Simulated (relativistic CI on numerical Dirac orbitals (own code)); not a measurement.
**Line list: Electric-dipole lines, Bk XL**

Method of calculation: Dirac-Coulomb-Breit CI, orbitals from a KLI potential per configuration, model QED (radiative potential, 1s self-energy scaled to tabulated hydrogen-like ionisation energies), unscaled Slater integrals (own radial code, finite nucleus).

Configuration list (outside the closed core [Ar] 3d10): 4s2.4p6.4d10.4f12, 4s2.4p6.4d9.4f13, 4s2.4p6.4d10.4f11.5s, 4s2.4p6.4d8.4f14, 4s2.4p6.4d10.4f10.5s2, 4s2.4p6.4d10.4f11.5p, 4s2.4p5.4d10.4f13, 4s2.4p6.4d10.4f10.5s.5p, 4s2.4p6.4d10.4f11.5d, 4s2.4p6.4d10.4f10.5p2, 4s2.4p6.4d10.4f10.5s.5d, 4s2.4p6.4d9.4f12.5s, 4s2.4p6.4d9.4f11.5s2, 4s.4p6.4d10.4f13, 4s2.4p4.4d10.4f14, 4s2.4p6.4d10.4f11.5f, 4s2.4p6.4d8.4f13.5s, 4s2.4p6.4d9.4f12.5p, 4s2.4p6.4d10.4f11.6s, 4s2.4p6.4d10.4f11.5g, 4s2.4p5.4d9.4f14, 4s2.4p6.4d10.4f11.6p, 4s2.4p6.4d10.4f11.6d, 4s2.4p6.4d8.4f13.5d, 4s2.4p5.4d10.4f12.5s, 4p6.4d10.4f14, 4s2.4p6.4d10.4f11.7s, 4s.4p6.4d9.4f14, 4s2.4p4.4d10.4f13.5s, 4s.4p6.4d10.4f12.5s, 4s.4p5.4d10.4f14, 4s.4p5.4d10.4f13.5s, 4p6.4d10.4f13.5s, 4s.4p6.4d10.4f12.6s. Levels of other configurations are missing.

```
λ vac (nm)                            Lower                             Upper   A (s⁻¹)  log gf  S velocity/length
    2.7686      4s2.4p6.4d10.4f12 3H_4 [11]      4s2.4p6.4d9.4f13 3G°_3 [270]  5.33e+12    0.63               0.77
    2.7950       4s2.4p6.4d10.4f12 1I_6 [9]      4s2.4p6.4d9.4f13 1H°_5 [220]  5.47e+12    0.85               0.74
    2.8055       4s2.4p6.4d10.4f12 1G_4 [5]      4s2.4p6.4d9.4f13 3D°_3 [206]  2.24e+12    0.27               0.77
    2.8154       4s2.4p6.4d10.4f12 3H_5 [4]      4s2.4p6.4d9.4f13 3G°_4 [197]  3.17e+12    0.53               0.76
    3.0758       4s2.4p6.4d10.4f12 3H_6 [1]      4s2.4p6.4d9.4f13 3G°_5 [179]  3.96e+12    0.79               0.74
    3.0820       4s2.4p6.4d10.4f12 3F_4 [2]      4s2.4p6.4d9.4f13 3D°_3 [181]  2.68e+12    0.43               0.76
    3.1397       4s2.4p6.4d10.4f12 3H_5 [4]      4s2.4p6.4d9.4f13 3G°_4 [183]  1.64e+12    0.34               0.74
    3.1880       4s2.4p6.4d10.4f12 1D_2 [3]      4s2.4p6.4d9.4f13 1D°_2 [174]  2.25e+12    0.23               0.81
    3.2024       4s2.4p6.4d10.4f12 3F_4 [2]      4s2.4p6.4d9.4f13 3F°_4 [171]  1.65e+12    0.36               0.78
    3.2035       4s2.4p6.4d10.4f12 3H_6 [1]      4s2.4p6.4d9.4f13 3H°_6 [169]  7.21e+11    0.16               0.77
    6.3087  4s2.4p6.4d10.4f11.5s 5I°_8 [14]   4s2.4p6.4d10.4f11.5p 5I_8 [192]  4.62e+11    0.67               0.96
    6.3204  4s2.4p6.4d10.4f11.5s 3H°_6 [18]   4s2.4p6.4d10.4f11.5p 3I_7 [200]  6.90e+11    0.79               1.06
    6.3522  4s2.4p6.4d10.4f11.5s 5G°_6 [30]   4s2.4p6.4d10.4f11.5p 5H_7 [229]  6.89e+11    0.80               1.06
    6.3527  4s2.4p6.4d10.4f11.5s 3G°_5 [16]   4s2.4p6.4d10.4f11.5p 3H_6 [195]  5.72e+11    0.65               1.04
    6.3636  4s2.4p6.4d10.4f11.5s 5I°_8 [14]   4s2.4p6.4d10.4f11.5p 5K_9 [190]  7.48e+11    0.94               1.09
    6.3695  4s2.4p6.4d10.4f11.5s 5I°_7 [24]   4s2.4p6.4d10.4f11.5p 5K_8 [213]  7.40e+11    0.88               1.08
    6.3790  4s2.4p6.4d10.4f11.5s 3I°_7 [15]   4s2.4p6.4d10.4f11.5p 3I_7 [193]  4.75e+11    0.64               0.96
    6.3856  4s2.4p6.4d10.4f11.5s 3I°_7 [15]   4s2.4p6.4d10.4f11.5p 3H_6 [191]  6.71e+11    0.73               0.86
    6.3920  4s2.4p6.4d10.4f11.5s 3K°_8 [35]   4s2.4p6.4d10.4f11.5p 3L_9 [232]  7.36e+11    0.93               1.10
    6.4231  4s2.4p6.4d10.4f11.5s 3L°_9 [50]  4s2.4p6.4d10.4f11.5p 3M_10 [254]  7.32e+11    0.98               1.12
```

Terms are leading LS components. Brackets give the number of a level in order of energy, since labels repeat. The list gives strong lines, with weight on those to low levels, among the lowest 400 of 9960 levels, so that lines to higher ones, which can be the strongest, are missing. Levels whose partners in the same complex of configurations lie outside the list can be far off, and so can their lines. Rates are taken at the computed energies, electric ones in the length gauge. A velocity-to-length ratio far from 1 marks an uncertain rate.

At this charge energies of transitions that change n are usually good to better than 1 %, and those within a shell (Δn = 0) to a few per cent. Terms inside the open d or f shell come out 10 to 20 % too wide with unscaled integrals.

LS names give the leading component of a level, which can be under half, so a name can repeat, a term be missing and a line seem to break the LS rules.

Cost: the run behind this took 14 s on one thread (processor not recorded).
